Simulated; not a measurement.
At III, 83 electrons, occupied as [Hg] 6p3. Method: non-relativistic Kohn-Sham, LDA (Slater exchange, Perdew-Wang correlation), spin-polarised, spherical densities, point nucleus; open shells are filled with parallel spins first (spin-orbit coupling, left out, can overturn this in heavy ions); relativity is left out, which matters for an element this heavy; computed with a radial shooting solver on a logarithmic mesh with Libxc functionals.

Local quantities along the radius. ELF = 1/(1 + alpha^2) is the electron localisation function; alpha = (tau - tau_W)/tau_unif compares the Pauli kinetic energy density with that of the uniform gas (summed over spins); s = |grad rho|/(2 (3 pi^2)^(1/3) rho^(4/3)) is the reduced gradient; -r V(r) is the screened charge that the Kohn-Sham potential of spin up presents (atomic units).

| r (bohr) | ELF | alpha | s | -r V(r) |
|---|---|---|---|---|
| 0.001698 | 0.999 | 0.02911 | 0.3969 | 84.11 |
| 0.001961 | 0.999 | 0.03092 | 0.4027 | 83.97 |
| 0.002283 | 0.999 | 0.03329 | 0.4099 | 83.80 |
| 0.002658 | 0.999 | 0.03628 | 0.4184 | 83.61 |
| 0.003095 | 0.998 | 0.04011 | 0.4284 | 83.38 |
| 0.003603 | 0.998 | 0.04509 | 0.4403 | 83.11 |
| 0.004194 | 0.997 | 0.05168 | 0.4544 | 82.81 |
| 0.004844 | 0.996 | 0.06002 | 0.4702 | 82.47 |
| 0.005639 | 0.995 | 0.07207 | 0.4898 | 82.06 |
| 0.006564 | 0.992 | 0.08912 | 0.5129 | 81.60 |
| 0.007642 | 0.987 | 0.1139 | 0.5399 | 81.06 |
| 0.008897 | 0.978 | 0.1510 | 0.5709 | 80.45 |
| 0.01027 | 0.960 | 0.2044 | 0.6034 | 79.78 |
| 0.01196 | 0.921 | 0.2921 | 0.6389 | 79.00 |
| 0.01392 | 0.844 | 0.4307 | 0.6701 | 78.10 |
| 0.01621 | 0.708 | 0.6429 | 0.6857 | 77.09 |
| 0.01887 | 0.533 | 0.9354 | 0.6674 | 75.95 |
| 0.02179 | 0.397 | 1.232 | 0.6021 | 74.75 |
| 0.02537 | 0.334 | 1.414 | 0.4853 | 73.33 |
| 0.02954 | 0.360 | 1.333 | 0.3609 | 71.75 |
| 0.03439 | 0.465 | 1.072 | 0.2828 | 70.00 |
| 0.04003 | 0.599 | 0.8178 | 0.2695 | 68.06 |
| 0.04623 | 0.688 | 0.6734 | 0.3020 | 66.05 |
| 0.05382 | 0.710 | 0.6388 | 0.3599 | 63.74 |
| 0.06266 | 0.650 | 0.7330 | 0.4167 | 61.23 |
| 0.07294 | 0.519 | 0.9630 | 0.4375 | 58.52 |
| 0.08492 | 0.400 | 1.226 | 0.3854 | 55.63 |
| 0.09886 | 0.392 | 1.245 | 0.2826 | 52.56 |
| 0.1142 | 0.497 | 1.006 | 0.2259 | 49.50 |
| 0.1329 | 0.635 | 0.7589 | 0.2533 | 46.13 |
| 0.1547 | 0.685 | 0.6780 | 0.3401 | 42.66 |
| 0.1801 | 0.596 | 0.8240 | 0.4335 | 39.12 |
| 0.2097 | 0.394 | 1.241 | 0.4401 | 35.52 |
| 0.2422 | 0.310 | 1.493 | 0.2974 | 32.10 |
| 0.2819 | 0.441 | 1.127 | 0.1667 | 28.53 |
| 0.3282 | 0.645 | 0.7417 | 0.1991 | 25.05 |
| 0.3821 | 0.726 | 0.6137 | 0.3205 | 21.77 |
| 0.4448 | 0.670 | 0.7019 | 0.4730 | 18.80 |
| 0.5137 | 0.478 | 1.044 | 0.5942 | 16.27 |
| 0.598 | 0.284 | 1.586 | 0.5550 | 13.89 |
| 0.6962 | 0.333 | 1.414 | 0.3585 | 11.78 |
| 0.8105 | 0.583 | 0.8458 | 0.3132 | 9.913 |
| 0.9436 | 0.716 | 0.6303 | 0.4212 | 8.278 |
| 1.09 | 0.679 | 0.6882 | 0.5731 | 6.965 |
| 1.269 | 0.514 | 0.9730 | 0.7295 | 5.836 |
| 1.477 | 0.341 | 1.391 | 0.8007 | 4.958 |
| 1.719 | 0.326 | 1.438 | 0.7470 | 4.305 |
| 2.002 | 0.502 | 0.9963 | 0.7165 | 3.825 |
| 2.33 | 0.714 | 0.6336 | 0.8437 | 3.462 |
| 2.691 | 0.793 | 0.5115 | 1.127 | 3.189 |
| 3.133 | 0.758 | 0.5644 | 1.646 | 2.947 |
| 3.647 | 0.593 | 0.8283 | 2.552 | 2.735 |
| 4.246 | 0.300 | 1.527 | 4.240 | 2.542 |
| 4.943 | 0.077 | 3.470 | 7.648 | 2.371 |
| 5.708 | 0.012 | 9.212 | 14.62 | 2.238 |
| 6.645 | 0.001 | 32.54 | 32.39 | 2.133 |

On this mesh the ELF has minima near r = 0.025, 0.099, 0.24, 0.60, 1.7 bohr, which separate the shells, and maxima near 0.054 (0.71), 0.15 (0.69), 0.38 (0.73), 0.94 (0.72), 2.7 (0.79).

The calculation behind this took 0.34 s on one thread (processor not recorded).
